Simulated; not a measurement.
Reactions of C2H7FOSi2, SMILES `C=C[SiH2]O[SiH2]F`.

Calculated with an electronic-structure code (gas phase, PBE0-D4/def2-TZVP geometries, no zero-point term in ΔE). CCSD(T)/CBS adds triple-zeta CCSD(T) − MP2 to the extrapolated MP2 energy (def2 sets, frozen cores). This one scheme is used for every species. Double bonds are as drawn, so ΔE can hold a change between cis and trans. DFT in def2-TZVPP. For Br outer-core shells are correlated without core-valence functions, which leaves a few kJ/mol of doubt a bond. Scalar relativity is left out up to krypton. Each species was taken in one conformer, which may not be the lowest.

```
                                                                              reaction  CCSD/CBS(def2) (eV)  ωB97M-V (eV)  PBE-D4 (eV)  CCSD(T)/CBS(def2) (eV)
         `C=C[SiH2]O[SiH2]F` + `F[SiH2][SiH3]` → `F[SiH2][SiH2]F` + `C=C[SiH2]O[SiH3]`                 0.41          0.42         0.42                    0.42
   `C=C[SiH2]O[SiH2]F` + `O[SiH2]N[SiH2]Cl` → `C=C[SiH2]N[SiH2]O` + `F[SiH2]O[SiH2]Cl`                 0.07          0.05         0.06                    0.06
                           `C=C[SiH2]O[SiH2]F` + `BNC` → `BN(C)[SiH2]F` + `C=C[SiH2]O`                 0.83          0.80         0.76                    0.80
                                   `C=C[SiH2]O[SiH2]F` + H₂ → `F[SiH3]` + `C=C[SiH2]O`                 1.18          1.17         1.08                    1.19
               `C=C[SiH2]O[SiH2]F` + `B/C=C(/O)F` → `O[SiH2]O[SiH2]F` + `B/C=C(\F)C=C`                -1.39         -1.25        -1.18                   -1.39
`C=C[SiH2]O[SiH2]F` + `Cl[SiH2]S[SiH2]Cl` → `C=C[SiH](Cl)S[SiH2]Cl` + `F[SiH2]O[SiH3]`                -0.06         -0.08        -0.08                   -0.08
                                   `C=C[SiH2]O[SiH2]F` + H₂ → `C=C[SiH3]` + `O[SiH2]F`                 0.94          0.93         0.83                    0.96
     `C=C[SiH2]O[SiH2]F` + `[SiH3]N[SiH2]Cl` → `F[SiH2]O[SiH2][SiH3]` + `C=CN[SiH2]Cl`                 1.15          1.11         0.76                    1.12
                                `C=C[SiH2]O[SiH2]F` + HBr → `C=C[SiH2]Br` + `O[SiH2]F`                 0.14          0.12         0.02                    0.12
                                 `C=C[SiH2]O[SiH2]F` + PH₃ → `C=C[SiH3]` + `F[SiH2]OP`                 1.33          1.28         1.23                    1.32
```

Largest T1 diagnostic: 0.013, for `B/C=C(/O)F`.

Wall-clock times of runs on species here (2 to 15 atoms): PBE-D4/def2-TZVPP single point (27 runs), 0.1 to 13 s each on 2 to 4 threads, plus one NVIDIA H100 GPU for 3 of the runs; B97M-V/def2-TZVPP single point (19 runs), 0.15 to 25 s each on 2 to 4 threads, plus one NVIDIA H100 GPU for one of the runs; PBE0-D4/def2-TZVP relaxation (27 runs), 0.15 s to 2.4 min each on 2 to 4 threads, plus one NVIDIA H100 GPU for 4 of the runs; PBE0-D4/def2-TZVP vibrational analysis (19 runs), 0.15 s to 5.3 min each on 2 to 4 threads, plus one NVIDIA H100 GPU for one of the runs. They ran on various AMD EPYC, Arm Neoverse and Intel Xeon processors (where recorded). Some hosts and some GPUs were shared, and the program was a development build.
